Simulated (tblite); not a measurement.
Problem. Give a GFN2-xTB geometry of `C/[C]=C\CCC(F)=C=S` [radical]. (Doublet state.)

Solution. 
Z-matrix in Å and degrees, rows numbered from 1:
```
C 
C   1  1.4445
C   2  1.2897  1  149.58
C   3  1.5274  2  125.04  1    -2.97
C   4  1.5340  3  110.29  2   -88.44
C   5  1.5015  4  110.82  3    65.53
F   6  1.3710  5  113.80  4    77.88
C   6  1.3041  5  125.11  4   -96.17
S   8  1.5641  6  174.48  5   -26.42
H   1  1.0972  2  111.30  3    13.85
H   1  1.0902  2  110.53  3  -106.93
H   1  1.0911  2  110.09  3   133.03
H   3  1.0840  2  120.91  1  -179.53
H   4  1.0899  3  108.91  2   151.27
H   4  1.0908  3  109.71  2    32.07
H   5  1.0906  4  110.34  3   -55.63
H   5  1.0924  4  109.49  3  -175.79
```

The 6 C–C bonds span 1.290 Å (C2=C3, drawn double) to 1.534 Å (C4–C5, drawn single), a spread of 0.244 Å. C6 (carbon bonded to 2 C and F) is planar (angles 125.1°, 120.8° and 113.8°, sum 359.7°, 0.04 Å off the plane of its three neighbours). C3 (carbon bonded to 2 C and H) is planar (angles 125.0°, 120.9° and 114.0°, sum 359.9°, 0.02 Å off the plane of its three neighbours). C2 (carbon bonded to 2 C) is bent (angle 149.6°).

Computed geometry: GFN2-xTB, gas phase. This method treats the open shell by occupation alone, without spin polarisation.

Point group: C1 (no symmetry element, even within 0.4 Å). Its GFN2-xTB frequencies are all real (lowest 22 cm⁻¹). Torsions: C2–C3–C4–C5 -88°, C3–C4–C5–C6 66°, C4–C5–C6–F7 78°. 3 starts were optimised and ended at 0.00, 0.58 and 2.19 kcal/mol (GFN2-xTB); the lowest of these is shown.

One conformer stands for the species.

Wall time of the runs with 17 atoms in the input: GFN2-xTB harmonic vibrations run, 0.62 s; GFN2-xTB geometry optimisation, 0.87 s. They ran on one thread of Arm Neoverse V2. This isn't a like-for-like benchmark. The hosts were shared, so the times are rough.
